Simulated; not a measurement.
input.yaml

```yaml
crystal:
  periodic: [false, false, false]
  atoms:
    - { symbol: Ge, position_ang: [0.0, 0.0, 0.0] }
    - { symbol: Cl, position_ang: [0.0, 0.0, 2.47] }
    - { symbol: Cl, position_ang: [2.0935, 0.0, -0.7393] }
    - { symbol: Cl, position_ang: [-1.0456, 1.8115, -0.7393] }
    - { symbol: Cl, position_ang: [-1.0456, -1.8115, -0.7393] }
    - { symbol: H, position_ang: [0.0, 0.0, 4.14] }
magnetization:
  spin_polarized: true
  initial_magnetization: 1
basis:
  gaussian: { orbitals: def2-SVP }
hamiltonian:
  xc: pbe0
  dispersion: d4
relax:
  f_tol: 0.15
  max_steps: 25
  restrain:
    - { distance: [1, 5], at: 2.57, k: 30.0 }
    - { distance: [0, 1], at: 2.22, k: 30.0 }
```

Run as:

```bash
$ dft run input.yaml --threads 4 --pin off --max-ram 5120MiB --backend cpu --events-out ev --progress --plain --runs-dir out
```

Hardware: 4 threads of Intel(R) Xeon(R) Platinum 8223CL CPU @ 3.00GHz (Skylake/Cascade Lake) (shared host).

Roughly how long does this run take, and how much memory?

13 s, with a peak of 0.45 GiB, for 4 ionic steps.
